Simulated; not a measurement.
Effect of the nuclear size on the actinium ion Ac2+, [Rn] 7s1. Calculated with a radial shooting solver on a logarithmic mesh with Libxc functionals: Dirac Kohn-Sham, PBE, spin-unpolarised, spherical densities, finite nucleus; Fermi nuclear charge, rms radius 5.6697 fm. The rms radius is varied about that value; shifts are against it.

rms radius (fm) = 4.7002: total energy shift (eV) -84.5; density at nucleus (e/bohr^3) 5.346e+06; 1s1/2 shift (meV) -33000; 2s1/2 shift (meV) -5390; 5p1/2 shift (meV) -0.274; 6s1/2 shift (meV) -14.0; 6p1/2 shift (meV) 1.08; 7s1/2 shift (meV) -2.21; 7p1/2 (empty) shift (meV) 0.404
rms radius (fm) = 5.4883: total energy shift (eV) -16.4; density at nucleus (e/bohr^3) 4.929e+06; 1s1/2 shift (meV) -6400; 2s1/2 shift (meV) -1040; 5p1/2 shift (meV) -0.056; 6s1/2 shift (meV) -2.71; 6p1/2 shift (meV) 0.209; 7s1/2 shift (meV) -0.428; 7p1/2 (empty) shift (meV) 0.078
rms radius (fm) = 5.6697: total energy shift (eV) 0; density at nucleus (e/bohr^3) 4.846e+06; 1s1/2 shift (meV) 0.000; 2s1/2 shift (meV) 0.000; 5p1/2 shift (meV) 0.000; 6s1/2 shift (meV) 0.000; 6p1/2 shift (meV) 0.000; 7s1/2 shift (meV) 0.000; 7p1/2 (empty) shift (meV) 0.000
rms radius (fm) = 5.8511: total energy shift (eV) 16.6; density at nucleus (e/bohr^3) 4.767e+06; 1s1/2 shift (meV) 6500; 2s1/2 shift (meV) 1060; 5p1/2 shift (meV) 0.058; 6s1/2 shift (meV) 2.75; 6p1/2 shift (meV) -0.212; 7s1/2 shift (meV) 0.435; 7p1/2 (empty) shift (meV) -0.079
rms radius (fm) = 6.2423: total energy shift (eV) 53.3; density at nucleus (e/bohr^3) 4.608e+06; 1s1/2 shift (meV) 20800; 2s1/2 shift (meV) 3400; 5p1/2 shift (meV) 0.192; 6s1/2 shift (meV) 8.82; 6p1/2 shift (meV) -0.679; 7s1/2 shift (meV) 1.39; 7p1/2 (empty) shift (meV) -0.255

Slopes of the eigenvalues against <r^2> in GHz/fm^2, as finite differences over the two radii next to the reference (eigenvalue slopes, not the field-shift constants of lines): 1s1/2 758000, 2s1/2 124000, 5p1/2 6.73, 6s1/2 321, 6p1/2 -24.7, 7s1/2 50.7, 7p1/2 (empty) -9.27.

Time and hardware: 5 timed runs behind this needed 0.18 s of wall time each, on one thread (processor not recorded).
